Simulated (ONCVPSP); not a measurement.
Building the ONCV potential for Np (Z = 93) (PBE, scalar-relativistic).

ONCVPSP 4.0.1 was run on this input:

```
# ATOM AND REFERENCE CONFIGURATION
# atsym  z   nc   nv     iexc    psfile
  Np 93.00   13    5        4      upf
#
#   n    l    f
    1    0    2.00
    2    0    2.00
    2    1    6.00
    3    0    2.00
    3    1    6.00
    3    2   10.00
    4    0    2.00
    4    1    6.00
    4    2   10.00
    4    3   14.00
    5    0    2.00
    5    1    6.00
    5    2   10.00
    5    3    4.00
    6    0    2.00
    6    1    6.00
    6    2    1.00
    7    0    2.00
#
# PSEUDOPOTENTIAL AND OPTIMIZATION
# lmax
    3
#
#   l,   rc,      ep,       ncon, nbas, qcut
    0    2.55    0.00    4    8    4.10
    1    2.10    0.00    4    9    4.30
    2    3.00    0.00    3    6    3.70
    3    1.90    0.00    4    9   10.80
#
# LOCAL POTENTIAL
# lloc, lpopt,  rc(5),   dvloc0
    4    5    1.25    0.00
#
# VANDERBILT-KLEINMAN-BYLANDER PROJECTORs
# l, nproj, debl
    0    3    0.70
    1    3    2.80
    2    2    3.60
    3    2    1.50
#
# MODEL CORE CHARGE
# icmod, fcfact, rcfact
    1    0.55    0.00
#
# LOG DERIVATIVE ANALYSIS
# epsh1, epsh2, depsh
   -3.00    5.00    0.02
#
# OUTPUT GRID
# rlmax, drl
    6.00    0.01
#
# TEST CONFIGURATIONS
# ncnf
    4
# nvcnf
#   n    l    f
    5
    5    3    4.00
    6    0    2.00
    6    1    6.00
    6    2    1.00
    7    0    1.00
#
    5
    5    3    4.00
    6    0    2.00
    6    1    6.00
    6    2    1.00
    7    0    0.00
#
    5
    5    3    4.00
    6    0    2.00
    6    1    6.00
    6    2    0.00
    7    0    0.00
#
    6
    5    3    4.00
    6    0    2.00
    6    1    6.00
    6    2    1.00
    7    0    0.00
    7    1    1.00
#
```

Command:

```bash
oncvpsp.x < Np.dat > Np.out
```

Resulting log (shortened: citation, most of the input echo, consistency checks and plot data are left out):

```
ONCVPSP  (Optimized Norm-Conservinng Vanderbilt PSeudopotential)
scalar-relativistic version 4.0.1

#   n    l    f        energy (Ha)
    1    0    2.00    -4.3816309E+03
    2    0    2.00    -8.2267237E+02
    2    1    6.00    -6.8029613E+02
    3    0    2.00    -2.0848535E+02
    3    1    6.00    -1.6909426E+02
    3    2   10.00    -1.3563602E+02
    4    0    2.00    -5.3512785E+01
    4    1    6.00    -4.0659706E+01
    4    2   10.00    -2.7965840E+01
    4    3   14.00    -1.4582761E+01
    5    0    2.00    -1.1980309E+01
    5    1    6.00    -7.9879613E+00
    5    2   10.00    -3.8460872E+00
    5    3    4.00    -1.5698419E-01
    6    0    2.00    -1.8358527E+00
    6    1    6.00    -8.8170864E-01
    6    2    1.00    -8.3169399E-02
    7    0    2.00    -1.5818048E-01

Reference configufation results
  iterations    30
  all-electron total energy (Ha)   -2.87673246D+04

Begin loop to  construct optimized pseudo wave functions
and semi-local pseudopoentials for all angular momenta

   Wellstate for l =  0  n =  8
     eigenvalue =   0.5418
     asymptotic potential =   1.0418
     half-point radius =  5.6540

Calculating optimized projector #   1

 for l=   0

    Fraction of norm inside rc  0.980402
    Optimizing pswf for qcut=   4.10 a_B^-1,  ecut=   8.41 Ha
    Residual kinetic energy error=  4.00D-05 Ha

    Energy error per electron        Cutoff
         Ha          eV             Ha
         0.01000     0.27211        2.48
         0.00100     0.02721        5.74
         0.00010     0.00272        7.62
         0.00001     0.00027       22.78

Calculating optimized projector #   2

 for l=   0

    Fraction of norm inside rc  0.115681
    Optimizing pswf for qcut=   4.10 a_B^-1,  ecut=   8.41 Ha
    Residual kinetic energy error=  1.04D-04 Ha

    Energy error per electron        Cutoff
         Ha          eV             Ha
         0.01000     0.27211        2.26
         0.00100     0.02721        6.24
         0.00010     0.00272        8.89
         0.00001     0.00027       29.59

Calculating optimized projector #   3

 for l=   0

    Fraction of norm inside rc  0.165973
    Optimizing pswf for qcut=   4.10 a_B^-1,  ecut=   8.41 Ha
    Residual kinetic energy error=  3.47D-04 Ha

    Energy error per electron        Cutoff
         Ha          eV             Ha
         0.01000     0.27211        3.00
         0.00100     0.02721        7.37
         0.00010     0.00272       10.98
         0.00001     0.00027       23.26

   Wellstate for l =  1  n =  8
     eigenvalue =   1.9183
     asymptotic potential =   2.4183
     half-point radius =  3.8318

   Wellstate for l =  1  n =  9
     eigenvalue =   4.7183
     asymptotic potential =   5.2183
     half-point radius =  3.5217

Calculating optimized projector #   1

 for l=   1

    Fraction of norm inside rc  0.741234
    Optimizing pswf for qcut=   4.29 a_B^-1,  ecut=   9.21 Ha
    Residual kinetic energy error=  1.07D-03 Ha

    Energy error per electron        Cutoff
         Ha          eV             Ha
         0.01000     0.27211        3.93
         0.00100     0.02721        9.56
         0.00010     0.00272       54.77
         0.00001     0.00027       64.86

Calculating optimized projector #   2

 for l=   1

    Fraction of norm inside rc  0.115679
    Optimizing pswf for qcut=   4.29 a_B^-1,  ecut=   9.21 Ha
    Residual kinetic energy error=  3.98D-03 Ha

    Energy error per electron        Cutoff
         Ha          eV             Ha
         0.01000     0.27211        7.50
         0.00100     0.02721       16.57
         0.00010     0.00272       63.55
         0.00001     0.00027       77.97

Calculating optimized projector #   3

 for l=   1

    Fraction of norm inside rc  0.132852
    Optimizing pswf for qcut=   4.29 a_B^-1,  ecut=   9.21 Ha
    Residual kinetic energy error=  5.85D-02 Ha

    Energy error per electron        Cutoff
         Ha          eV             Ha
         0.01000     0.27211       11.99
         0.00100     0.02721       23.49
         0.00010     0.00272       54.92
         0.00001     0.00027       79.68

   Wellstate for l =  2  n = 10
     eigenvalue =   3.5168
     asymptotic potential =   4.0168
     half-point radius =  5.5218

Calculating optimized projector #   1

 for l=   2

    Fraction of norm inside rc  0.513717
    Optimizing pswf for qcut=   3.70 a_B^-1,  ecut=   6.84 Ha
    Residual kinetic energy error=  9.99D-06 Ha

    Energy error per electron        Cutoff
         Ha          eV             Ha
         0.01000     0.27211        3.48
         0.00100     0.02721        4.81
         0.00010     0.00272        5.88
         0.00001     0.00027        7.50

Calculating optimized projector #   2

 for l=   2

    Fraction of norm inside rc  0.145821
    Optimizing pswf for qcut=   3.70 a_B^-1,  ecut=   6.84 Ha
    Residual kinetic energy error=  3.34D-04 Ha

    Energy error per electron        Cutoff
         Ha          eV             Ha
         0.01000     0.27211        5.98
         0.00100     0.02721        6.90
         0.00010     0.00272        7.84
         0.00001     0.00027       15.99

   Wellstate for l =  3  n =  7
     eigenvalue =   1.3430
     asymptotic potential =   1.8430
     half-point radius =  5.0574

Calculating optimized projector #   1

 for l=   3

    Fraction of norm inside rc  0.813126
    Optimizing pswf for qcut=  10.80 a_B^-1,  ecut=  58.31 Ha
    Residual kinetic energy error=  2.44D-08 Ha

    Energy error per electron        Cutoff
         Ha          eV             Ha
         0.01000     0.27211       32.43
         0.00100     0.02721       38.98
         0.00010     0.00272       44.33
         0.00001     0.00027       48.64

Calculating optimized projector #   2

 for l=   3

    Fraction of norm inside rc  0.081272
    Optimizing pswf for qcut=  10.80 a_B^-1,  ecut=  58.31 Ha
    Residual kinetic energy error=  1.18D-08 Ha

    Energy error per electron        Cutoff
         Ha          eV             Ha
         0.01000     0.27211       29.76
         0.00100     0.02721       37.42
         0.00010     0.00272       43.56
         0.00001     0.00027       48.50

Construct Vanderbilt / Kleinmman-Bylander projectors

B matrix Hermiticity error, ll=   0
   1   2    1.6737E-04
   1   3   -2.7389E-04
   2   3    3.0428E-05

  Orthonormal projector coefficients  1.5373E+01  3.8775E+00  7.8489E-01

B matrix Hermiticity error, ll=   1
   1   2   -3.4286E-04
   1   3    5.7479E-04
   2   3    2.4778E-04

  Orthonormal projector coefficients  1.4990E+01  5.0147E+00  1.3842E+00

B matrix Hermiticity error, ll=   2
   1   2   -1.2458E-04

  Orthonormal projector coefficients  6.7608E+00  6.9204E-01

B matrix Hermiticity error, ll=   3
   1   2   -2.0180E-04

  Orthonormal projector coefficients -2.2182E+00 -1.1258E+00

Model core correction analysis
  based on d2Exc/dn_idn_j

d2excae - all-electron derivatives

   -1.511848D-02   -1.592955D-02   -1.248733D-02   -4.259819D-03
   -1.545605D-03
   -1.591337D-02   -2.293850D-02   -1.821178D-02   -4.613296D-03
   -1.297043D-03
   -1.245422D-02   -1.822978D-02   -2.005866D-02   -8.564682D-03
   -1.952445D-03
   -4.461667D-03   -4.766725D-03   -9.109575D-03   -8.129857D-03
   -3.213941D-03
   -1.899812D-03   -1.495495D-03   -2.762303D-03   -4.110139D-03
   -2.501650D-03

d2excps - pseudofunction derivatives with no core correction

   -3.016893D-02   -2.713930D-02   -1.839366D-02   -5.105023D-03
   -2.337808D-03
   -2.712307D-02   -3.471046D-02   -1.922767D-02   -4.948800D-03
   -2.702681D-03
   -1.836108D-02   -1.924616D-02   -2.089984D-02   -8.894926D-03
   -2.125463D-03
   -5.307283D-03   -5.102521D-03   -9.440847D-03   -8.165333D-03
   -3.270861D-03
   -2.692733D-03   -2.902443D-03   -2.936786D-03   -4.168881D-03
   -2.656997D-03

rms 2nd derivative error    5.276882E-03

Polynomial model core charge

d2excps - pseudofunction derivatives with core correction

   -1.705244D-02   -1.634903D-02   -1.416910D-02   -4.741957D-03
   -1.451810D-03
   -1.633307D-02   -1.718074D-02   -1.526582D-02   -4.654302D-03
   -1.030398D-03
   -1.413605D-02   -1.528368D-02   -1.928695D-02   -8.769784D-03
   -1.828481D-03
   -4.943786D-03   -4.807712D-03   -9.314669D-03   -8.150675D-03
   -3.240991D-03
   -1.805962D-03   -1.228822D-03   -2.638310D-03   -4.137331D-03
   -2.476310D-03

rms 2nd derivative error    1.569717E-03

Pseudoatom total energy  -61.567805

Diagnostic tests using Vanderbilt-Kleinman-Bylander pseudopotentials
  1 or more projectors used as specified by nproj input data

   l    rcore       rmatch      e in        delta e   norm test  slope test

   0   2.5531418   2.6306607  -1.8358527   0.0000026   1.0001299   1.0001188
   0   2.5531418   2.6306607  -0.1581805   0.0000008   1.0000237   1.0000187
   0   2.5531418   2.6306607   0.5418195   0.0000069   1.0001455   1.0001455

   1   2.1083346   2.1723483  -0.8817086  -0.0000035   1.0001057   1.0001165
   1   2.1083346   2.1723483   1.9182914   0.0000425   1.0003180   1.0003180
   1   2.1083346   2.1723483   4.7182914   0.0000737   1.0005407   1.0005407

   2   3.0006850   3.0917923  -0.0831694  -0.0000028   1.0000094   0.9999689
   2   3.0006850   3.0917923   3.5168306  -0.0000000   1.0002449   1.0002449

   3   1.9044688   1.9622926  -0.1569842  -0.0000013   1.0001612   1.0001589
   3   1.9044688   1.9622926   1.3430158   0.0000261   1.0003189   1.0003189

 Testing for bound ghosts
   n   l    E NL Schr. Eq   E Basis Diag.   E Cutoff

       0                       -2.121687     54.00  WARNING - GHOST(-)
   1   0       -1.835850       -1.835849     54.00
   2   0       -0.158180       -0.148717     54.00

   2   1       -0.881712       -0.881676    112.57

   3   2       -0.083172       -0.081504     20.39

   4   3       -0.156986       -0.156190    136.20

 Testing for highly-localized positive-energy ghosts
       l    <radius>/rc     E Basis Diag.   E Cutoff

       1        0.240222        5.513288    112.57  WARNING - GHOST(+)

       2        0.538465        4.344294     20.39  WARNING - GHOST(+)

Test configuration 0

   n   l     f        eae           eps        diff
   1   0  2.0000-4381.63090390
   2   0  2.0000 -822.67236553
   2   1  6.0000 -680.29612581
   3   0  2.0000 -208.48534622
   3   1  6.0000 -169.09426325
   3   2 10.0000 -135.63601711
   4   0  2.0000  -53.51278466
   4   1  6.0000  -40.65970604
   4   2 10.0000  -27.96584049
   4   3 14.0000  -14.58276134
   5   0  2.0000  -11.98030873
   5   1  6.0000   -7.98796134
   5   2 10.0000   -3.84608723
   5   3  4.0000   -0.15698419   -0.15698553   -1.33D-06
   6   0  2.0000   -1.83585275   -1.83585013    2.62D-06
   6   1  6.0000   -0.88170864   -0.88171212   -3.48D-06
   6   2  1.0000   -0.08316940   -0.08317224   -2.84D-06
   7   0  2.0000   -0.15818048   -0.15817967    8.09D-07

    Total energies and differences
      AE_ref= -2.87673246D+04  AE_tst= -2.87673246D+04  dif=  0.00D+00
      PS_ref= -6.15678054D+01  PS_tst= -6.15678054D+01  dif=  7.11D-14
      PSP excitation error= -7.11D-14

Test configuration 1

   n   l     f        eae           eps        diff
   1   0  2.0000-4381.85835401
   2   0  2.0000 -822.89883156
   2   1  6.0000 -680.52260873
   3   0  2.0000 -208.71143963
   3   1  6.0000 -169.32035813
   3   2 10.0000 -135.86209176
   4   0  2.0000  -53.73897273
   4   1  6.0000  -40.88589507
   4   2 10.0000  -28.19201030
   4   3 14.0000  -14.80889190
   5   0  2.0000  -12.20643579
   5   1  6.0000   -8.21412861
   5   2 10.0000   -4.07228934
   5   3  4.0000   -0.38282023   -0.38341691   -5.97D-04
   6   0  2.0000   -2.06291739   -2.06409881   -1.18D-03
   6   1  6.0000   -1.10859206   -1.10836064    2.31D-04
   6   2  1.0000   -0.29015956   -0.28991700    2.43D-04
   7   0  1.0000   -0.34711395   -0.34726776   -1.54D-04

    Total energies and differences
      AE_ref= -2.87673246D+04  AE_tst= -2.87670741D+04  dif=  2.51D-01
      PS_ref= -6.15678054D+01  PS_tst= -6.13170752D+01  dif=  2.51D-01
      PSP excitation error= -2.10D-04

Test configuration 2

   n   l     f        eae           eps        diff
   1   0  2.0000-4382.12256016
   2   0  2.0000 -823.16167157
   2   1  6.0000 -680.78547106
   3   0  2.0000 -208.97361063
   3   1  6.0000 -169.58252759
   3   2 10.0000 -136.12425384
   4   0  2.0000  -54.00122133
   4   1  6.0000  -41.14813707
   4   2 10.0000  -28.45422147
   4   3 14.0000  -15.07103630
   5   0  2.0000  -12.46844415
   5   1  6.0000   -8.47615706
   5   2 10.0000   -4.33432583
   5   3  4.0000   -0.64332015   -0.64489875   -1.58D-03
   6   0  2.0000   -2.32545404   -2.32832538   -2.87D-03
   6   1  6.0000   -1.36909392   -1.36867796    4.16D-04
   6   2  1.0000   -0.52595342   -0.52541307    5.40D-04

    Total energies and differences
      AE_ref= -2.87673246D+04  AE_tst= -2.87666238D+04  dif=  7.01D-01
      PS_ref= -6.15678054D+01  PS_tst= -6.08661947D+01  dif=  7.02D-01
      PSP excitation error= -7.55D-04

Test configuration 3

psatom: WARNING lschvkbb convergence error n,l,iter=   3   2   4
ea(ii),et,emin,emax -9.053040E-02 -9.958344E-02 -9.958344E-02 -9.958344E-02
run_config: WARNING for fully non-local PS atom, stg. 1
 WARNING no output for configuration 4

Test configuration 4

   n   l     f        eae           eps        diff
   1   0  2.0000-4381.90959535
   2   0  2.0000 -822.94958968
   2   1  6.0000 -680.57334143
   3   0  2.0000 -208.76202555
   3   1  6.0000 -169.37094032
   3   2 10.0000 -135.91267338
   4   0  2.0000  -53.78968597
   4   1  6.0000  -40.93660817
   4   2 10.0000  -28.24271305
   4   3 14.0000  -14.85956699
   5   0  2.0000  -12.25715651
   5   1  6.0000   -8.26485614
   5   2 10.0000   -4.12304125
   5   3  4.0000   -0.43299016   -0.43432172   -1.33D-03
   6   0  2.0000   -2.11451402   -2.11702933   -2.52D-03
   6   1  6.0000   -1.15893535   -1.15846835    4.67D-04
   6   2  1.0000   -0.32877825   -0.32834094    4.37D-04
   7   1  1.0000   -0.22412293   -0.22415113   -2.82D-05

    Total energies and differences
      AE_ref= -2.87673246D+04  AE_tst= -2.87669227D+04  dif=  4.02D-01
      PS_ref= -6.15678054D+01  PS_tst= -6.11653250D+01  dif=  4.02D-01
      PSP excitation error= -5.52D-04
```

Note: ghosts flagged at negative energy: s at -57.7 eV; GHOST(+) flagged for d at 118.2 eV, p at 150.0 eV. A true bound ghost makes a file unfit for plane-wave use.

The run took about 12 s on one core of a shared server CPU.
